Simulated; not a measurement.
Results of a calculation; reference values are marked as such.
Fractional charge and spin in the 7s shell of rutherfordium: the spin-up occupation runs from 0 to 1 and the spin-down occupation from 0 to 1; the fullest corner is Rf, [Rn] 5f14 6d(up 1, down 1) 7s(up 1, down 1). Level of theory: scalar-relativistic Kohn-Sham, r2SCAN, spin-polarised, spherical densities, finite nucleus; meta-GGA in the generalised Kohn-Sham scheme; Fermi nuclear charge, rms radius of each element as measured or else 0.836 A^(1/3) + 0.57 fm (a radial shooting solver on a logarithmic mesh with Libxc functionals). Energy (eV) above the fullest corner. The planes named below are the two flat planes that join the four corners, with an edge along up + down = one added electron.

down \ up       0     0.5      1
0          23.718  15.365  8.457
0.5        15.365   8.813  3.601
1           8.457   3.601  0.000

Corners above the fullest one (they belong to Rf+ and the next ion): (up 1, down 0) 8.457 eV, (up 0, down 1) 8.457 eV, (up 0, down 0) 23.718 eV. With half an added electron in each spin the energy lies 0.355 eV from the planes, and with half an added electron in spin up alone -0.723 eV. The planes are only a guide here: the flat-plane condition holds for ground states with one frontier orbital, while this shell lies below other occupied shells, so the corners above the fullest one are inner-hole states and not the ground states of those ions.

Cost: 6 timed runs behind this took 0.42 to 0.47 s of wall time each (median 0.44 s), on one thread (processor not recorded).
